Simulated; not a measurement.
Species: Fm3.25+. Configuration: [Hg] 5f(up 6, down 6) 6p(up 2.75, down 2) (fractional occupations, a model configuration).

All-electron calculation, scalar-relativistic Kohn-Sham, PBE, spin-polarised, spherical densities, finite nucleus; Fermi nuclear charge, rms radius 5.89 fm (estimated from 0.836 A^(1/3) + 0.57 fm). Program: a radial shooting solver on a logarithmic mesh with Libxc functionals.

Energy parts (hartree):
| part | energy |
|---|---|
| total | -34689.8507 |
| kinetic | 42383.5180 |
| electron-nucleus | -89175.2110 |
| Hartree | 12651.3227 |
| exchange-correlation | -549.4804 |

Orbitals (lengths in bohr, moments of r in powers of bohr; <r^-3> diverges for s and p1/2; r(max) is where P^2 peaks):
| orbital | occ. | eigenvalue (hartree) | r(max) | <r^4> | <r^-3> |
|---|---|---|---|---|---|
| 1s up | 1 | -5240.143 | 0.006920 | 1.239e-07 | - |
| 1s down | 1 | -5240.141 | 0.006920 | 1.239e-07 | - |
| 2s up | 1 | -1013.540 | 0.04225 | 0.00001623 | - |
| 2s down | 1 | -1013.540 | 0.04225 | 0.00001623 | - |
| 2p up | 3 | -815.0210 | 0.03708 | 0.00001624 | 68330 |
| 2p down | 3 | -815.0199 | 0.03708 | 0.00001624 | 68330 |
| 3s up | 1 | -263.3700 | 0.1203 | 0.0005708 | - |
| 3s down | 1 | -263.3694 | 0.1203 | 0.0005708 | - |
| 3p up | 3 | -209.2908 | 0.1253 | 0.0007308 | 17130 |
| 3p down | 3 | -209.2901 | 0.1253 | 0.0007308 | 17130 |
| 3d up | 5 | -168.2404 | 0.1029 | 0.0005718 | 1750 |
| 3d down | 5 | -168.2397 | 0.1029 | 0.0005718 | 1750 |
| 4s up | 1 | -71.04187 | 0.2669 | 0.01106 | - |
| 4s down | 1 | -71.04070 | 0.2669 | 0.01106 | - |
| 4p up | 3 | -53.43697 | 0.2895 | 0.01609 | 4707 |
| 4p down | 3 | -53.43573 | 0.2895 | 0.01609 | 4707 |
| 4d up | 5 | -37.79556 | 0.2919 | 0.01976 | 445.4 |
| 4d down | 5 | -37.79422 | 0.2919 | 0.01976 | 445.5 |
| 4f up | 7 | -21.97583 | 0.2496 | 0.02007 | 102.8 |
| 4f down | 7 | -21.97458 | 0.2496 | 0.02007 | 102.8 |
| 5s up | 1 | -17.17390 | 0.5431 | 0.1801 | - |
| 5s down | 1 | -17.17142 | 0.5431 | 0.1801 | - |
| 5p up | 3 | -11.53190 | 0.6084 | 0.3070 | 1214 |
| 5p down | 3 | -11.52983 | 0.6084 | 0.3068 | 1214 |
| 5d up | 5 | -6.18423 | 0.6782 | 0.5934 | 96.28 |
| 5d down | 5 | -6.18110 | 0.6782 | 0.5914 | 96.35 |
| 5f up | 6 | -1.34428 | 0.8247 | 3.984 | 11.68 |
| 5f down | 6 | -1.33362 | 0.8235 | 3.942 | 11.76 |
| 6s up | 1 | -3.36735 | 1.139 | 4.267 | - |
| 6s down | 1 | -3.34932 | 1.138 | 4.254 | - |
| 6p up | 2.75 | -2.05135 | 1.383 | 10.76 | 188.5 |
| 6p down | 2 | -2.02993 | 1.381 | 10.84 | 188.7 |

The highest occupied level is 5f down at -36.290 eV. Spin moment in Bohr magnetons: 0.75. The electron density at the nucleus is 1.368e+07 e/bohr^3 (large components only).

The run behind this took 0.44 s of wall time on one thread (processor not recorded).
